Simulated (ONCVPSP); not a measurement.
## Building the ONCV potential for Re (Z = 75) (LDA (Perdew-Wang 92), scalar-relativistic).

ONCVPSP 4.0.1 was run on this input:

```
# ATOM AND REFERENCE CONFIGURATION
# atsym  z   nc   nv     iexc    psfile
  Re 75.00   12    1  -001012      upf
#
#   n    l    f
    1    0    2.00
    2    0    2.00
    2    1    6.00
    3    0    2.00
    3    1    6.00
    3    2   10.00
    4    0    2.00
    4    1    6.00
    4    2   10.00
    4    3   14.00
    5    0    2.00
    5    1    6.00
    5    2    5.00
#
# PSEUDOPOTENTIAL AND OPTIMIZATION
# lmax
    2
#
#   l,   rc,      ep,       ncon, nbas, qcut
    0    1.35    0.16    4    8    6.20
    1    1.60    0.37    4    7    5.40
    2    1.60    0.00    3    8    6.40
#
# LOCAL POTENTIAL
# lloc, lpopt,  rc(5),   dvloc0
    4    5    1.10    4.00
#
# VANDERBILT-KLEINMAN-BYLANDER PROJECTORs
# l, nproj, debl
    0    2    3.30
    1    2    3.40
    2    2    2.30
#
# MODEL CORE CHARGE
# icmod, fcfact, rcfact
    2    0.25    0.95
#
# LOG DERIVATIVE ANALYSIS
# epsh1, epsh2, depsh
   -2.00    5.00    0.02
#
# OUTPUT GRID
# rlmax, drl
    6.00    0.01
#
# TEST CONFIGURATIONS
# ncnf
    4
# nvcnf
#   n    l    f
    2
    5    2    5.00
    6    0    2.00
#
    2
    5    2    5.00
    6    0    1.00
#
    1
    5    2    4.00
#
    2
    5    2    5.50
    6    0    1.50
#
```

Command:

```bash
oncvpsp.x < Re.dat > Re.out
```

Output (shortened: citation, most of the input echo, consistency checks and plot data are left out):

```
ONCVPSP  (Optimized Norm-Conservinng Vanderbilt PSeudopotential)
scalar-relativistic version 4.0.1

#   n    l    f        energy (Ha)
    1    0    2.00    -2.6321603E+03
    2    0    2.00    -4.5691843E+02
    2    1    6.00    -3.9895660E+02
    3    0    2.00    -1.0624090E+02
    3    1    6.00    -8.9153522E+01
    3    2   10.00    -6.9754920E+01
    4    0    2.00    -2.2633600E+01
    4    1    6.00    -1.7026812E+01
    4    2   10.00    -9.9932822E+00
    4    3   14.00    -2.1809006E+00
    5    0    2.00    -3.7574518E+00
    5    1    6.00    -2.3502835E+00
    5    2    5.00    -7.9843369E-01

Reference configufation results
  iterations    27
  all-electron total energy (Ha)   -1.66816403D+04

Begin loop to  construct optimized pseudo wave functions
and semi-local pseudopoentials for all angular momenta

   Wellstate for l =  0  n =  7
     eigenvalue =   0.1600
     asymptotic potential =   0.6600
     half-point radius =  3.8457

   Wellstate for l =  0  n =  8
     eigenvalue =   3.4600
     asymptotic potential =   3.9600
     half-point radius =  2.7679

Calculating optimized projector #   1

 for l=   0

    Fraction of norm inside rc  0.029461
    Optimizing pswf for qcut=   6.19 a_B^-1,  ecut=  19.14 Ha
    Residual kinetic energy error=  4.97D-02 Ha
 ERROR pspot:  first pseudo wave function has node,          program will stop
 ERROR pspot: try changing psp parameters for this l
```

The run stopped because the optimised pseudo-wave of the first projector has a node, so the radial equation cannot be inverted for a potential.

The run took about 0.44 s on one core of a shared server CPU.
